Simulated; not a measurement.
Consider the redistribution: `CC[O][InH][CH3]` + `[Cl][SnH3]` → `CC[O][In]([CH3])[Cl]` + `[SnH4]`.

Isolated molecules relaxed with PBE0-D4/def2-TZVP; ΔE leaves out vibrations. CBS: MP2 limit from def2 TZ/QZ plus the TZ coupled-cluster correction, frozen cores. Functionals use def2-TZVPP. B3LYP here is the variant with VWN-RPA as its local correlation; programs differ in this. def2 core potentials past Kr. For In, Sn outer-core shells are correlated without core-valence functions, which leaves a few kJ/mol of doubt a bond. One conformer a species, not always the lowest.

```csv
level,ΔE (kJ/mol)
r2SCAN-D4,-42.6
PBE0-D4,-41.7
B3LYP-D4,-41.2
ωB97X-V,-41.3
ωB97M-V,-40.8
B2PLYP,-43.6
B3LYP,-40.8
MP2/def2-QZVPP,-43.8
```

(1) What does CCSD(T)/CBS give? (Best estimate.)

Largest T1 diagnostic among the species: 0.015.

## Answers

(1) The calculation gave: -41.5 kJ/mol. The listed levels differ from it by -1.1, -0.2, 0.3, 0.2, 0.7, -2.1, 0.7, -2.3 kJ/mol.

CCSD(T)/CBS has its own doubt, a few kJ/mol and more with outer-core shells, so smaller differences from it don't rank the levels.

Wall times of runs on species here: PBE0-D4/def2-TZVP vibrational analysis (3 runs), 15 to 98 s each. They ran on 2 threads of AMD EPYC 7R13 (where recorded), plus one NVIDIA H100 GPU for one of the runs. Some shared hosts and GPUs; development build.
